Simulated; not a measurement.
Consider the formal exchange of groups at a B–Ga bond: `[CH3][Ga]([CH3])[BH]Cl` + CH₃SH → `SCBCl` + `[CH3][GaH][CH3]`.

Computed with an electronic-structure code on PBE0-D4/def2-TZVP structures; ΔE is electronic, products minus reactants. CBS: MP2 limit from def2 TZ/QZ plus the TZ coupled-cluster correction, frozen cores. This one scheme is used for every species. DFT in def2-TZVPP. For Ga outer-core shells are correlated without core-valence functions, which leaves a few kJ/mol of doubt a bond. Scalar relativity is left out up to krypton. Each species was taken in one conformer, which may not be the lowest.

Question: Is it downhill or uphill in electronic energy at CCSD(T)/CBS, and by how much? (An estimate is asked.)

Answer: The calculation gave: Downhill: ΔE = -0.19 eV.

Question: What do these levels give: r2SCAN0-D4, BHLYP-D4, B2PLYP, BLYP, CCSD(T)/def2-SVP, HF/def2-QZVPP? (An estimate is asked.)

Answer: The calculation gave: r2SCAN0-D4 -0.25, BHLYP-D4 -0.25, B2PLYP -0.22, BLYP -0.16, CCSD(T)/def2-SVP -0.30, HF/def2-QZVPP -0.31 eV.

Largest T1 diagnostic among the species: 0.012.

At CCSD(T), def2-SVP lies −0.10 eV from the extrapolated value and def2-TZVPP −0.01 eV. From BLYP to BHLYP (50 % exact exchange), in def2-TZVPP and without D4, ΔE moves by −0.10 eV. Leaving LDA and LC-ωPBE aside and taking each functional with its dispersion term where it has one, the values, not all of them listed here, spread over 0.17 eV, from B97M-V to PBE-D4. LDA lies −0.11 eV from PBE without D4.

Wall-clock times of runs on species here (6 to 12 atoms): PBE-D4/def2-TZVPP single point (4 runs), 0.4 to 4.5 s each; PBE0-D4/def2-TZVP vibrational analysis (4 runs), 7.5 s to 3.9 min each. They ran on 2 to 4 threads of Intel Xeon 6975P-C or Intel Xeon Platinum 8259CL (where recorded). Some hosts were shared, so the times are rough. The program was a development build.
